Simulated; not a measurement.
Q: The tennessine ion Ts6+ is in [Rn] 5f14 6d10 7s1. Method: scalar-relativistic Kohn-Sham, BLYP, spin-polarised, spherical densities, finite nucleus; Fermi nuclear charge, rms radius of each element as measured or else 0.836 A^(1/3) + 0.57 fm; computed with a radial shooting solver on a logarithmic mesh with Libxc functionals. Open shells are filled with parallel spins first. One electron is removed from 7s, 6d, 5f, 6p in turn, with full relaxation. Which removal costs least, and what does each cost?

A: 7s 91.016 eV; 6d 101.90 eV; 6p 176.54 eV; 5f 218.18 eV. The 7s electron leaves first.

Run times: 5 timed runs behind this needed 0.48 to 0.49 s of wall time each (median 0.49 s), on one thread (processor not recorded).
